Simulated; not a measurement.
Coupled-cluster diagnostics for B₂As₃⁻.

Geometry of the singlet (PBE-D4/def2-SVPD):

```xyz
5

B    -0.2718    1.3058    0.6814
B     0.4710   -1.1741   -0.8019
As   -1.3702    2.1298    1.8866
As    1.0229    0.6778   -0.6209
As    0.1481   -2.9393   -1.1452
```

Correlated methods freeze 29 core orbitals; core or outer-core shells of As are correlated, in sets that lack core-valence functions. Another isomer (singlet) lies 1.43 eV lower at PBE0-D4/def2-TZVPD; other spin states weren't run for this one.

**Question.** Estimate the CCSD(T) correlation energy, the shares of MP2 and (T), T1 and the reference's ⟨S²⟩ for: charge -1, singlet, own geometry in def2-SVPD; and the rough time on 4 threads of Arm Neoverse N1 on a shared host.

**Answer.** 
```csv
state,basis,correlation (eV),MP2 share (%),(T) share (%),T1,⟨S²⟩ (pure),wall time,remarks
"charge -1, singlet, own geometry",def2-SVPD,-25.378,95.2,5.7,0.021,0.00 (0.00),2.2 min,"large T1, restricted SCF unstable"
```
Customary marks for T1 are 0.02 (closed shells), 0.045 (open shells) and about 0.05 (3d metals). T1 exceeds 0.02 in 1 of 1 rows and 0.045 in 0; the higher it lies, the less the single-reference result can be trusted.
